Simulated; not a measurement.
Species: the radon ion Rn32+. Configuration: [Kr] 4d10 4f8.

Method: scalar-relativistic Kohn-Sham, SCAN, spin-polarised, spherical densities, finite nucleus; open shells are filled with parallel spins first (spin-orbit coupling, left out, can overturn this in heavy ions); meta-GGA in the generalised Kohn-Sham scheme; Fermi nuclear charge, rms radius 5.6915 fm; computed with a radial shooting solver on a logarithmic mesh with Libxc functionals.

Energy parts (Ry):
| part | energy |
|---|---|
| total | -46063.7598 |
| kinetic | 52925.4139 |
| electron-nucleus | -111131.1016 |
| Hartree | 12897.8610 |
| exchange-correlation | -755.9330 |

Orbitals (lengths in bohr, moments of r in powers of bohr; r(max) is where P^2 peaks; r(90%) holds 90 % of the orbital's charge):
orbital  occ.  eigenvalue (Ry)    r(max)      <r>  r(90%)
1s down     1        -7332.958  0.009125  0.01504  0.0277
1s up       1        -7332.956  0.009125  0.01504  0.0277
2s up       1        -1403.733   0.05338  0.06322  0.0985
2s down     1        -1403.692   0.05337  0.06322  0.0985
2p up       3        -1202.662   0.04489  0.05798  0.0947
2p down     3        -1202.628   0.04489  0.05798  0.0947
3s up       1        -405.5016    0.1505   0.1627   0.239
3s down     1        -404.9017    0.1504   0.1625   0.238
3p up       3        -348.2988    0.1516   0.1654   0.247
3p down     3        -347.6382    0.1515   0.1652   0.247
3d up       5        -293.4845    0.1239   0.1502   0.232
3d down     5        -292.9327    0.1237   0.1499   0.232
4s up       1        -153.2573    0.3325   0.3463   0.493
4s down     1        -152.2131    0.3327   0.3470   0.494
4p up       3        -133.6627    0.3499   0.3657   0.525
4p down     3        -132.6739    0.3503   0.3666   0.526
4d up       5        -112.4227    0.3502   0.3731   0.547
4d down     5        -111.4120    0.3507   0.3744   0.549
4f up       7        -90.21593    0.3001   0.3579   0.542
4f down     1        -89.03821    0.3008   0.3597   0.546

The highest occupied level is 4f down at -1211.4 eV. For comparison, the ionisation energy in NIST's Atomic Spectra Database is 1250 eV (theoretical). In exact Kohn-Sham theory the highest level is minus the ionisation energy, but local and semilocal functionals leave it too shallow, through self-interaction and a potential that decays too fast; potentials with the right tail come closer. The spin density at the nucleus is -87.6 e/bohr^3 (1s 0.0, 2s -22.8, 3s -187.7, 4s 123.1). Spin moment in Bohr magnetons: 6. The density falls to 0.001 e/bohr^3 at r = 1.12 bohr. Summed over all electrons, <r^2> = 4.506 bohr^2, which gives a Langevin (diamagnetic) susceptibility term of -3.57 x 10^-6 cm^3/mol.

Time and hardware: the run behind this needed 0.21 s on one thread (processor not recorded).
